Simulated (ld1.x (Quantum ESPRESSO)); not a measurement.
Building the PAW potential for Cu (PBEsol, fully relativistic).

```json
{
 "Element": "Cu (Z = 29)",
 "Generator": "ld1.x (Quantum ESPRESSO) 7.5",
 "Type": "PAW",
 "Functional": "PBEsol",
 "Relativity": "fully relativistic",
 "Frozen core": "[Ar]",
 "Valence charge": "11",
 "Reference configuration": "3d10 4s1 4p0",
 "Partial waves": "4s (bound): rcut 1.70, rcutus 2.20 bohr; 4s channel at 3.25 Ry: rcut 1.70, rcutus 2.20 bohr; 4p (bound, empty): rcut 2.60, rcutus 3.50 bohr; 4p channel at 0.3 Ry: rcut 2.60, rcutus 3.50 bohr; 3d (bound): rcut 0.75, rcutus 1.00 bohr; 3d channel at 3.15 Ry: rcut 0.75, rcutus 1.00 bohr; 4f channel at 0.25 Ry: rcut 2.20, rcutus 2.80 bohr; 4f channel at 2.8 Ry: rcut 2.20, rcutus 2.80 bohr",
 "Local potential": "all-electron potential smoothed inside 2.30 bohr (lloc = -2)",
 "Core correction": "Bessel-smoothed model core, default radius (core density twice the valence density)",
 "Augmentation charge": "GAUSS, radius 0.60 bohr"
}
```

Open shells are filled in proportion to 2j + 1 (rel_dist='average').

All-electron outer shells of the reference configuration (PBEsol, scalar-relativistic, ld1.x):

```tsv
shell	level (eV)	outermost node (bohr)	outermost maximum (bohr)
3s	-114.40	0.29	0.61
3p	-72.00	0.26	0.62
3d	-5.06	–	0.60
4s	-4.61	0.89	2.27
4p	-0.64	0.98	3.56
```

(1) Tests: 3d10 4s0 4p0; 3d9 4s0 4p0; 3d8 4s0 4p0; 3d10 4s0 4p1; 3d9 4s1 4p0; 3d9 4s1 4p1; 3d7 4s0 4p0. Which has the largest error in its energy relative to the reference configuration, and how large is it?

The ghost test of this file was not conclusive.

Answers

(1) 3d7 4s0 4p0, with -1742 meV (all-electron minus pseudo) on +128.08 eV.

The run behind this took 10 s of wall time on one thread (processor not recorded).
